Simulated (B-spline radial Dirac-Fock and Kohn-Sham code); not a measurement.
Auger decay of the 4s hole in Bk²⁺

System: the Bk²⁺ ion, configuration [Rn] 5f9, inside a Watson sphere of charge -2 and radius 1.8 Å (a model of the Madelung potential; inside it an electron's potential energy is raised by 16.0 eV).

Input of the calculation (task.json; shells as n, l, electrons):

```json
{"items": [{
  "Z": 97,
  "q": 2,
  "cfg": [[1, 0, 2], [2, 0, 2], [2, 1, 6], [3, 0, 2], [3, 1, 6], [3, 2, 10], [4, 0, 2], [4, 1, 6], [4, 2, 10], [4, 3, 14], [5, 0, 2], [5, 1, 6], [5, 2, 10], [5, 3, 9], [6, 0, 2], [6, 1, 6]],
  "A": 247,
  "rrms": 5.8153,
  "watson": [-2, 1.8],
  "do": ["binding", "quiet", "decay"],
  "holes": ["K", "L1", "L2", "L3", "M1", "M2", "M3", "M4", "M5", "N1", "N2", "N3", "N4", "N5", "N6", "N7"]
}]}
```

Run with: `python xray_run.py task.json out`

These are calculated numbers from a radial B-spline solver; the model is a relativistic independent-particle model: LDA orbitals of the hole state, radiative multipoles to third order, Auger rates from the Coulomb interaction with a continuum orbital, Dirac-Fock energies. Kinetic energies are configuration averages from the vacuum level; the two-hole energies are estimated from single-hole states.

```
transition  kinetic energy (eV)  width (meV)  share (%)
   N1-N2O4                28.13         1470        9.5
   N1-N2O5                39.92         2280       14.7
   N1-N3O1                68.30          787        5.1
   N1-N3O2                145.6          983        6.3
   N1-N2O6                164.4          571        3.7
   N1-N2O7                166.0          623        4.0
   N1-N3O3                225.7          783        5.0
   N1-N3O4                341.6          661        4.3
   N1-N3O5                353.9          819        5.3
   N1-N7O1                824.7          521        3.4
```

Coster-Kronig rates are the weakest part of this model and often come out 1.5 to 2.5 times too large. The listed channels hold 61 % of the non-radiative rate. Summed by principal shells, of 15.5 eV in all: NNO 80.7 %, NNP 8.6 %, NNN 7.3 %, NOO 2.9 %, NOP 0.5 %.
